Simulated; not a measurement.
Excited configurations of Db II: one electron is placed in a higher orbital outside [Rn] 5f14 6d2 7s1. The ground configuration is [Rn] 5f14 6d2 7s2. All-electron calculation, scalar-relativistic Kohn-Sham, LDA (Slater exchange, Perdew-Wang correlation), spin-polarised, spherical densities, finite nucleus; open shells are filled with parallel spins first (spin-orbit coupling, left out, can overturn this in heavy ions); Fermi nuclear charge, rms radius 5.96 fm (estimated from 0.836 A^(1/3) + 0.57 fm). Program: a radial shooting solver on a logarithmic mesh with Libxc functionals. Excitation = E - E(ground); binding = E(ion) - E, where the ion is the core of charge +2; n* = 2/sqrt(2 binding) in atomic units, and the quantum defect is n - n*.

[
 {"outer orbital": "6f", "excitation (eV)": "12.637", "binding (eV)": "3.847", "n*": "3.761", "quantum defect": "2.239", "eigenvalue (eV)": "-2.638"},
 {"outer orbital": "7p", "excitation (eV)": "5.722", "binding (eV)": "10.762", "n*": "2.249", "quantum defect": "4.751", "eigenvalue (eV)": "-8.156"},
 {"outer orbital": "7d", "excitation (eV)": "11.100", "binding (eV)": "5.384", "n*": "3.179", "quantum defect": "3.821", "eigenvalue (eV)": "-4.005"},
 {"outer orbital": "7f", "excitation (eV)": "13.872", "binding (eV)": "2.612", "n*": "4.565", "quantum defect": "2.435", "eigenvalue (eV)": "-1.961"}
]

The Delta-SCF ionisation energy is 16.484 eV (NIST Atomic Spectra Database: 14 eV, theoretical). Self-interaction in the functional shifts the binding energies and quantum defects, so they are the method's values and not measured ones. Open shells are spherical and high-spin; term and fine-structure splittings are not resolved. Spin-orbit splitting is averaged out at the scalar-relativistic level.

Cost: 6 timed runs behind this took 0.27 to 0.35 s of wall time each (median 0.29 s), on one thread (processor not recorded).
